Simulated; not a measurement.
Total energies of InH2(NH2) (InNH4) from the program at PBE-D4/def2-TZVP, gas phase (1 Eh = 27.2114 eV = 2625.5 kJ/mol). The reference geometry is relaxed at B3LYP-D4/def2-TZVP.

```json
{"state": "charge 0 singlet", "geometry": "reference", "energy (Eh)": "-247.22707"}
{"state": "charge 1 doublet", "geometry": "reference", "energy (Eh)": "-246.88879"}
{"state": "free In atom (doublet)", "geometry": "–", "energy (Eh)": "-190.11735"}
{"state": "free H atom (doublet)", "geometry": "–", "energy (Eh)": "-0.49962"}
{"state": "free N atom (quartet)", "geometry": "–", "energy (Eh)": "-54.53214"}
```

In the def2 sets In takes a core potential; there is no spin–orbit coupling.

Question: Work out the vertical ionisation energy to the doublet.

Answer: E(charge 1 doublet) − E(charge 0 singlet) = -246.88879 − (-247.22707) = 0.33828 Eh = 9.21 eV. For comparison, −ε of the highest occupied level is 5.62 eV at this level, 3.59 eV less.

Question: What is the binding energy per atom against free atoms?

Answer: Atoms: 1 × (-190.11735) + 4 × (-0.49962) + 1 × (-54.53214) = -246.64797 Eh. Binding: -246.64797 − (-247.22707) = 0.57910 Eh = 15.76 eV, or 2.63 eV for each of 6 atoms (no zero-point energy, no counterpoise term).

At PBE-D4/def2-TZVP the gap within one spin of the charge 1 doublet nearly closes, so an electron or hole may be smeared out by delocalisation error.

Of two timed runs behind this (PBE-D4/def2-TZVP single point; inputs of 6 atoms), the shorter took 0.6 s of wall time and the longer 1.2 s, on 4 threads of Arm Neoverse V1. Launch command: `dft run in.yaml --threads 4 --pin off --events-out ev --progress --plain --max-ram 3916MiB`. The hosts were shared with other jobs. The program was a development build.
